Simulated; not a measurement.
Relaxation of Os(C5H4Me)(CO)2Ph (C₁₄H₁₂O₂Os) with RKS PBE-D4/def2-SVP.

```sh
$ dft run in.yaml --threads 2 --pin off --events-out ev --progress --plain --max-ram 32768MiB --backend cuda --devices 0, --max-vram 18GiB
```

```yaml
crystal:
  periodic: [false, false, false]
  atoms:
    - {symbol: C, position_ang: [1.076260, 1.603510, 2.007790]}
    - {symbol: C, position_ang: [1.991110, 2.726660, 2.388580]}
    - {symbol: C, position_ang: [-0.336290, 1.667890, 1.930040]}
    - {symbol: C, position_ang: [-0.845290, 0.352180, 1.755500]}
    - {symbol: C, position_ang: [0.260240, -0.539250, 1.746920]}
    - {symbol: C, position_ang: [1.440740, 0.232820, 1.873780]}
    - {symbol: C, position_ang: [1.850130, 0.767770, -1.272950]}
    - {symbol: C, position_ang: [-0.419650, 2.027090, -1.268320]}
    - {symbol: C, position_ang: [-0.508560, -0.783160, -1.221450]}
    - {symbol: C, position_ang: [0.203000, -1.945870, -1.501960]}
    - {symbol: C, position_ang: [-0.424830, -3.062790, -2.032260]}
    - {symbol: C, position_ang: [-1.782410, -3.038830, -2.296690]}
    - {symbol: C, position_ang: [-2.503230, -1.887740, -2.035040]}
    - {symbol: C, position_ang: [-1.871630, -0.773310, -1.504330]}
    - {symbol: O, position_ang: [2.781810, 0.765040, -1.951160]}
    - {symbol: O, position_ang: [-0.905880, 2.823600, -1.944640]}
    - {symbol: Os, position_ang: [0.376040, 0.782660, -0.123150]}
    - {symbol: H, position_ang: [2.990220, 2.575220, 1.983880]}
    - {symbol: H, position_ang: [2.072260, 2.783250, 3.476840]}
    - {symbol: H, position_ang: [1.610290, 3.681310, 2.029360]}
    - {symbol: H, position_ang: [-0.931470, 2.551990, 2.111570]}
    - {symbol: H, position_ang: [-1.883770, 0.064160, 1.842640]}
    - {symbol: H, position_ang: [0.204880, -1.618030, 1.789700]}
    - {symbol: H, position_ang: [2.435260, -0.162560, 2.031330]}
    - {symbol: H, position_ang: [1.268560, -1.994670, -1.310060]}
    - {symbol: H, position_ang: [0.151970, -3.953220, -2.237480]}
    - {symbol: H, position_ang: [-2.273430, -3.907760, -2.709200]}
    - {symbol: H, position_ang: [-3.563010, -1.852440, -2.243460]}
    - {symbol: H, position_ang: [-2.463320, 0.114460, -1.315760]}
basis:
  gaussian: {orbitals: def2-SVP}
hamiltonian: {xc: pbe, dispersion: d4}
scf: {lower_state_search: "off"}
output: {orbitals: {seedname: orbitals}}
relax: {f_tol: 0.03, max_steps: 70}
```

Run time 56 s (2 threads of AMD EPYC 7R13 on a shared host and a share (18 GiB) of an NVIDIA H100 80GB HBM3), peak host memory 0.98 GiB.

Positions (Å) and forces (eV/Å) at steps 1, 2, 3, 4, 7, 8, 9, 10, 11 of 18:

```xyz
29
step=1 energy=-21243.7130 eV
C     1.076    1.604    2.008    0.587    0.788    0.300
C     1.991    2.727    2.389   -0.347   -0.418   -0.318
C    -0.336    1.668    1.930   -0.070   -0.008    0.017
C    -0.845    0.352    1.756   -0.613   -0.089    0.435
C     0.260   -0.539    1.747    0.174   -0.397    0.313
C     1.441    0.233    1.874    0.033   -0.262    0.250
C     1.850    0.768   -1.273   -1.214    0.005    0.918
C    -0.420    2.027   -1.268    0.621   -1.015    0.914
C    -0.509   -0.783   -1.221    0.422    0.749    0.558
C     0.203   -1.946   -1.502    0.356   -0.060   -0.028
C    -0.425   -3.063   -2.032    0.127   -0.144   -0.030
C    -1.782   -3.039   -2.297   -0.149   -0.267   -0.131
C    -2.503   -1.888   -2.035   -0.195    0.031   -0.033
C    -1.872   -0.773   -1.504   -0.211    0.270   -0.016
O     2.782    0.765   -1.951    1.411   -0.038   -1.001
O    -0.906    2.824   -1.945   -0.756    1.151   -0.974
Os    0.376    0.783   -0.123    0.041    0.157   -0.067
H     2.990    2.575    1.984    0.581   -0.030   -0.222
H     2.072    2.783    3.477    0.071    0.050    0.594
H     1.610    3.681    2.029   -0.160    0.559   -0.193
H    -0.931    2.552    2.112   -0.320    0.552   -0.190
H    -1.884    0.064    1.843   -0.545   -0.146   -0.265
H     0.205   -1.618    1.790   -0.031   -0.559   -0.310
H     2.435   -0.163    2.031    0.573   -0.195   -0.225
H     1.269   -1.995   -1.310    0.621   -0.015    0.141
H     0.152   -3.953   -2.237    0.410   -0.618   -0.146
H    -2.273   -3.908   -2.709   -0.343   -0.611   -0.288
H    -3.563   -1.852   -2.243   -0.738    0.032   -0.147
H    -2.463    0.114   -1.316   -0.337    0.528    0.142
29
step=2 energy=-21243.9942 eV
C     1.075    1.598    2.072    0.374    0.453   -0.077
C     2.013    2.742    2.349   -0.182   -0.241    0.060
C    -0.349    1.666    1.971   -0.365    0.430   -0.083
C    -0.873    0.340    1.819   -0.721   -0.085   -0.097
C     0.240   -0.563    1.798    0.079   -0.668   -0.046
C     1.429    0.211    1.939    0.499   -0.306   -0.075
C     1.864    0.763   -1.207   -0.197    0.069    0.036
C    -0.445    2.038   -1.201    0.187   -0.135    0.040
C    -0.510   -0.792   -1.146    0.210    0.370   -0.074
C     0.218   -1.951   -1.472    0.049   -0.096    0.111
C    -0.408   -3.067   -2.045    0.039   -0.014    0.014
C    -1.777   -3.041   -2.326   -0.037   -0.066   -0.073
C    -2.508   -1.883   -2.046   -0.035    0.024    0.016
C    -1.879   -0.770   -1.472   -0.103   -0.014    0.110
O     2.815    0.746   -1.884    0.137   -0.036   -0.037
O    -0.957    2.840   -1.876   -0.121    0.090   -0.036
Os    0.376    0.793   -0.066   -0.077   -0.059    0.094
H     3.009    2.567    1.911    0.127   -0.030   -0.062
H     2.140    2.860    3.444    0.053    0.053    0.080
H     1.622    3.693    1.951   -0.059    0.114   -0.056
H    -0.947    2.598    1.981    0.174   -0.284    0.109
H    -1.940    0.063    1.740    0.304    0.063    0.022
H     0.188   -1.661    1.654   -0.001    0.396    0.098
H     2.461   -0.187    1.932   -0.269    0.099    0.077
H     1.292   -2.007   -1.253    0.163    0.010    0.009
H     0.182   -3.962   -2.269    0.111   -0.151   -0.045
H    -2.269   -3.914   -2.769   -0.078   -0.141   -0.083
H    -3.579   -1.841   -2.274   -0.187    0.015   -0.043
H    -2.483    0.119   -1.255   -0.078    0.142    0.009
29
step=3 energy=-21244.0197 eV
C     1.081    1.603    2.059    0.047    0.086    0.031
C     2.022    2.741    2.333   -0.061   -0.075    0.020
C    -0.352    1.671    1.973   -0.080    0.110   -0.050
C    -0.885    0.344    1.819   -0.142   -0.002    0.037
C     0.230   -0.566    1.810    0.046   -0.125   -0.009
C     1.427    0.205    1.941    0.077   -0.125   -0.005
C     1.858    0.766   -1.199    0.053    0.045   -0.039
C    -0.449    2.035   -1.196    0.018    0.046   -0.014
C    -0.501   -0.774   -1.178   -0.043   -0.077    0.254
C     0.224   -1.952   -1.470    0.016    0.033   -0.141
C    -0.402   -3.072   -2.044    0.003    0.029   -0.013
C    -1.774   -3.046   -2.338   -0.010   -0.019    0.037
C    -2.512   -1.889   -2.045    0.022    0.014   -0.014
C    -1.884   -0.771   -1.470    0.021    0.021   -0.138
O     2.815    0.748   -1.870   -0.046   -0.020    0.062
O    -0.969    2.839   -1.867   -0.003   -0.050    0.053
Os    0.369    0.790   -0.061    0.010    0.055   -0.096
H     3.018    2.561    1.885    0.005    0.001   -0.009
H     2.162    2.867    3.428    0.018    0.015   -0.016
H     1.630    3.695    1.932    0.002    0.006   -0.007
H    -0.946    2.597    2.033    0.077   -0.099   -0.030
H    -1.947    0.071    1.747    0.088    0.014    0.013
H     0.172   -1.658    1.696    0.000    0.113    0.001
H     2.450   -0.199    1.969   -0.095    0.041   -0.014
H     1.307   -1.997   -1.272   -0.012   -0.011    0.034
H     0.194   -3.970   -2.274    0.004   -0.008    0.011
H    -2.264   -3.921   -2.791    0.002    0.001   -0.004
H    -3.588   -1.848   -2.276   -0.009   -0.003    0.012
H    -2.487    0.129   -1.273   -0.006   -0.016    0.034
29
step=4 energy=-21244.0256 eV
C     1.082    1.603    2.057   -0.004    0.002    0.008
C     2.027    2.737    2.322   -0.013   -0.018    0.006
C    -0.351    1.676    1.969    0.011   -0.015   -0.005
C    -0.891    0.349    1.824    0.024    0.033    0.012
C     0.223   -0.565    1.814    0.027    0.051    0.021
C     1.423    0.202    1.942   -0.038   -0.038    0.013
C     1.859    0.772   -1.190    0.011    0.005   -0.048
C    -0.454    2.039   -1.188    0.000    0.000   -0.034
C    -0.506   -0.783   -1.156    0.003   -0.011   -0.066
C     0.226   -1.951   -1.475   -0.024   -0.008    0.033
C    -0.396   -3.069   -2.056   -0.006    0.014    0.011
C    -1.769   -3.047   -2.347    0.009    0.012   -0.015
C    -2.509   -1.890   -2.056    0.014   -0.002    0.012
C    -1.884   -0.774   -1.473    0.006   -0.026    0.034
O     2.821    0.752   -1.854   -0.012   -0.004    0.040
O    -0.981    2.842   -1.853   -0.006   -0.015    0.035
Os    0.366    0.792   -0.058   -0.018    0.010    0.031
H     3.020    2.552    1.869   -0.010    0.007    0.001
H     2.176    2.871    3.416    0.007    0.003   -0.017
H     1.636    3.691    1.918    0.009   -0.008    0.003
H    -0.940    2.601    2.025    0.010   -0.001   -0.018
H    -1.950    0.079    1.757   -0.009   -0.007   -0.002
H     0.161   -1.654    1.703   -0.005   -0.010   -0.012
H     2.442   -0.205    1.971    0.000    0.003   -0.013
H     1.306   -2.001   -1.256   -0.024    0.006   -0.017
H     0.202   -3.967   -2.283   -0.007    0.019   -0.003
H    -2.258   -3.922   -2.803    0.010    0.015    0.009
H    -3.587   -1.852   -2.284    0.020    0.002   -0.002
H    -2.494    0.119   -1.255    0.016   -0.018   -0.016
29
step=7 energy=-21244.0324 eV
C     1.094    1.594    2.056   -0.050   -0.041   -0.019
C     2.093    2.689    2.279    0.047    0.026   -0.012
C    -0.336    1.731    1.978    0.067    0.021    0.006
C    -0.936    0.427    1.856    0.031   -0.046   -0.018
C     0.138   -0.536    1.849   -0.073    0.024   -0.011
C     1.371    0.175    1.958    0.009    0.040   -0.019
C     1.829    0.802   -1.156    0.010    0.005    0.028
C    -0.534    2.027   -1.161   -0.058    0.025   -0.002
C    -0.511   -0.789   -1.145    0.008   -0.013    0.049
C     0.247   -1.934   -1.475    0.027    0.018   -0.026
C    -0.344   -3.055   -2.082    0.011   -0.021   -0.015
C    -1.714   -3.060   -2.381   -0.010   -0.001    0.018
C    -2.484   -1.931   -2.063   -0.009   -0.011   -0.015
C    -1.889   -0.813   -1.455   -0.004    0.025   -0.027
O     2.813    0.786   -1.786   -0.012    0.014   -0.018
O    -1.105    2.820   -1.803    0.039   -0.025    0.001
Os    0.324    0.802   -0.037    0.023   -0.012   -0.020
H     3.061    2.462    1.791   -0.022   -0.005    0.013
H     2.291    2.833    3.363   -0.013   -0.024   -0.002
H     1.729    3.654    1.876   -0.008   -0.007    0.002
H    -0.878    2.685    2.013   -0.007   -0.002    0.021
H    -2.006    0.198    1.801    0.009    0.014    0.008
H     0.024   -1.621    1.738    0.004    0.013    0.011
H     2.372   -0.275    1.971   -0.005   -0.008    0.016
H     1.328   -1.958   -1.266    0.021   -0.005    0.015
H     0.279   -3.928   -2.331    0.001   -0.003    0.005
H    -2.178   -3.935   -2.862   -0.004   -0.006   -0.006
H    -3.560   -1.911   -2.297   -0.014   -0.006    0.003
H    -2.519    0.061   -1.231   -0.016    0.009    0.015
29
step=8 energy=-21244.0348 eV
C     1.110    1.579    2.048   -0.123   -0.087   -0.025
C     2.179    2.618    2.243    0.050   -0.034   -0.046
C    -0.312    1.804    1.985    0.118   -0.015    0.005
C    -0.995    0.533    1.881    0.130   -0.083   -0.002
C     0.021   -0.495    1.874   -0.095    0.108   -0.020
C     1.300    0.138    1.963   -0.031    0.097   -0.039
C     1.786    0.862   -1.131    0.098   -0.010    0.036
C    -0.633    2.017   -1.147   -0.182    0.151   -0.044
C    -0.514   -0.793   -1.134    0.007   -0.034    0.062
C     0.282   -1.909   -1.484    0.013    0.025   -0.038
C    -0.273   -3.038   -2.110    0.010   -0.017   -0.016
C    -1.643   -3.085   -2.407   -0.023    0.034    0.040
C    -2.451   -1.989   -2.062    0.025   -0.033   -0.020
C    -1.893   -0.862   -1.435    0.000    0.012   -0.046
O     2.789    0.867   -1.733   -0.122    0.029    0.005
O    -1.247    2.793   -1.773    0.167   -0.157    0.071
Os    0.271    0.824   -0.024    0.053   -0.013   -0.066
H     3.120    2.337    1.722   -0.116    0.019    0.062
H     2.422    2.751    3.321   -0.038   -0.055   -0.045
H     1.857    3.603    1.852    0.002   -0.049    0.004
H    -0.794    2.794    2.019    0.040   -0.118    0.019
H    -2.080    0.365    1.848    0.114    0.044    0.004
H    -0.162   -1.575    1.769    0.031    0.137    0.021
H     2.275   -0.373    1.970   -0.108    0.036    0.019
H     1.364   -1.900   -1.280    0.011    0.002    0.018
H     0.380   -3.886   -2.378   -0.021    0.025    0.017
H    -2.077   -3.966   -2.905   -0.001    0.011    0.006
H    -3.528   -2.001   -2.294   -0.006   -0.013    0.006
H    -2.553   -0.013   -1.195    0.000   -0.011    0.012
29
step=9 energy=-21244.0403 eV
C     1.107    1.577    2.046   -0.073   -0.040   -0.017
C     2.169    2.618    2.255    0.034   -0.028   -0.020
C    -0.314    1.795    1.983    0.076    0.005    0.000
C    -0.988    0.521    1.871    0.070   -0.060   -0.008
C     0.031   -0.500    1.859   -0.060    0.071   -0.002
C     1.305    0.140    1.953   -0.011    0.039   -0.022
C     1.789    0.869   -1.144    0.078   -0.003    0.015
C    -0.619    2.024   -1.156   -0.124    0.105   -0.040
C    -0.511   -0.789   -1.137    0.004   -0.018    0.030
C     0.281   -1.908   -1.483    0.012    0.008   -0.027
C    -0.279   -3.041   -2.099    0.012   -0.011   -0.009
C    -1.651   -3.086   -2.390   -0.014    0.017    0.023
C    -2.454   -1.985   -2.054    0.014   -0.018   -0.010
C    -1.891   -0.854   -1.438    0.000    0.004   -0.028
O     2.784    0.880   -1.760   -0.090    0.018    0.010
O    -1.220    2.801   -1.792    0.111   -0.111    0.055
Os    0.279    0.827   -0.032    0.017   -0.003   -0.039
H     3.114    2.344    1.743   -0.073    0.015    0.041
H     2.397    2.742    3.337   -0.018   -0.032   -0.037
H     1.845    3.604    1.867    0.004   -0.030    0.004
H    -0.802    2.779    2.025    0.026   -0.073    0.012
H    -2.072    0.351    1.833    0.064    0.028    0.005
H    -0.145   -1.579    1.751    0.017    0.081    0.011
H     2.281   -0.366    1.962   -0.066    0.019    0.013
H     1.364   -1.902   -1.280    0.003    0.003    0.011
H     0.369   -3.893   -2.361   -0.014    0.020    0.012
H    -2.090   -3.969   -2.879    0.002    0.011    0.006
H    -3.532   -1.996   -2.282   -0.002   -0.008    0.004
H    -2.548   -0.002   -1.200    0.000   -0.008    0.007
29
step=10 energy=-21244.0512 eV
C     1.112    1.553    2.036   -0.015    0.014   -0.005
C     2.217    2.546    2.256   -0.013   -0.031    0.000
C    -0.295    1.832    1.986    0.016    0.011   -0.009
C    -1.022    0.587    1.869    0.009   -0.031   -0.005
C    -0.049   -0.472    1.843   -0.009    0.040    0.007
C     1.253    0.112    1.930   -0.016   -0.024   -0.005
C     1.753    0.943   -1.155    0.110    0.016   -0.062
C    -0.673    2.034   -1.168   -0.056    0.054   -0.026
C    -0.504   -0.775   -1.149   -0.035   -0.020    0.039
C     0.311   -1.877   -1.494    0.006   -0.019   -0.021
C    -0.230   -3.030   -2.089    0.005    0.006   -0.004
C    -1.605   -3.112   -2.360    0.010   -0.007    0.003
C    -2.431   -2.026   -2.029    0.001    0.008   -0.002
C    -1.886   -0.875   -1.434    0.008   -0.011   -0.017
O     2.737    0.992   -1.787   -0.120   -0.003    0.070
O    -1.272    2.799   -1.818    0.046   -0.061    0.039
Os    0.248    0.856   -0.041    0.043    0.028   -0.034
H     3.148    2.240    1.739   -0.033    0.016    0.017
H     2.449    2.635    3.341   -0.005   -0.005   -0.043
H     1.932    3.551    1.888    0.018   -0.034    0.013
H    -0.744    2.833    2.045    0.025   -0.048    0.005
H    -2.111    0.465    1.837    0.042    0.010    0.008
H    -0.268   -1.541    1.729    0.002    0.040    0.004
H     2.205   -0.437    1.940   -0.048    0.021    0.002
H     1.396   -1.843   -1.300   -0.025    0.002   -0.003
H     0.434   -3.871   -2.347   -0.011    0.020    0.007
H    -2.030   -4.012   -2.832    0.015    0.021    0.015
H    -3.512   -2.069   -2.241    0.024    0.001    0.008
H    -2.561   -0.038   -1.193    0.007   -0.010    0.001
29
step=11 energy=-21244.0548 eV
C     1.119    1.520    2.021    0.006   -0.018   -0.011
C     2.288    2.441    2.240   -0.052   -0.021   -0.010
C    -0.269    1.887    1.986   -0.005   -0.048   -0.005
C    -1.074    0.685    1.864    0.102    0.032    0.003
C    -0.169   -0.430    1.825    0.051    0.108    0.020
C     1.171    0.069    1.905   -0.050    0.029   -0.020
C     1.710    1.043   -1.169    0.046    0.003   -0.070
C    -0.758    2.046   -1.176    0.058    0.008   -0.053
C    -0.506   -0.772   -1.117    0.053    0.056   -0.232
C     0.348   -1.839   -1.483   -0.011   -0.017    0.027
C    -0.156   -3.007   -2.081   -0.021   -0.003    0.029
C    -1.530   -3.138   -2.339    0.015    0.011   -0.003
C    -2.392   -2.082   -2.001    0.006   -0.020    0.025
C    -1.884   -0.915   -1.402    0.027   -0.007    0.041
O     2.686    1.131   -1.810   -0.083   -0.011    0.065
O    -1.378    2.785   -1.835   -0.007   -0.033    0.042
Os    0.212    0.904   -0.051   -0.157   -0.112    0.151
H     3.192    2.088    1.705   -0.059    0.019    0.016
H     2.541    2.497    3.322   -0.015   -0.010   -0.037
H     2.059    3.470    1.894    0.022   -0.088    0.017
H    -0.658    2.914    2.062    0.040   -0.092    0.000
H    -2.171    0.631    1.846    0.106    0.007   -0.013
H    -0.453   -1.485    1.701    0.015    0.098    0.010
H     2.087   -0.540    1.910   -0.094    0.060    0.001
H     1.434   -1.765   -1.300   -0.048    0.002   -0.006
H     0.536   -3.823   -2.350   -0.019    0.030    0.004
H    -1.927   -4.053   -2.807    0.018    0.030    0.005
H    -3.472   -2.161   -2.206    0.044    0.005    0.005
H    -2.586   -0.102   -1.155    0.015   -0.016   -0.004
```

In the def2 sets Os takes a core potential; there is no spin–orbit coupling. The restricted singlet is unstable towards broken spin symmetry in Hartree–Fock (as tested in another run); at PBE-D4/def2-SVP this wasn't settled.
